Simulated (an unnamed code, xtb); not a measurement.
One start relaxed at several levels (xtb for GFN2-xTB, else the unnamed code in def2-TZVP; the unnamed code runs restricted): [VOF2]+, start shape: T-shaped, trans F/F.

```xyz
4

V      0.0253    -0.3530     0.3240
F      0.6572     0.9864     1.7338
F     -0.6065    -1.6924    -1.0858
O     -0.0760     1.0589    -0.9719
```
Charge +1, spin multiplicity 1.

Bonds are judged by distance (1.2 times the sum of covalent radii, 1.32 for bridging hydrogen, 1.5 where pieces are held stiffly; atoms across a flat four-ring of two O, N, S or halogen bridges, and doubly bridged s-block atoms, are not joined).

```tsv
level	first stationary point	lowering from it (kcal/mol)	final structure	point group	F–V bonds (Å)	O–V bonds (Å)	lowest mode (cm⁻¹)	rough cost (core-s, shared machine)
GFN2-xTB	minimum	0.0	same bonds, pyramidal, angles summing to 318°	Cs	1.603	1.517	220	-
PBE0-D3(BJ)	minimum	0.0	___	Cs	___	___	___	80
```

### Question
Estimate the withheld PBE0-D3(BJ) entries.

### Answer

- PBE0-D3(BJ), final structure: same bonds, pyramidal, angles summing to 333°
- PBE0-D3(BJ), F–V bonds (Å): 1.667
- PBE0-D3(BJ), O–V bonds (Å): 1.513
- PBE0-D3(BJ), lowest mode (cm⁻¹): 180

The run left the plane of its flat start without a push: numerical noise or an electronic solution of lower symmetry broke it.
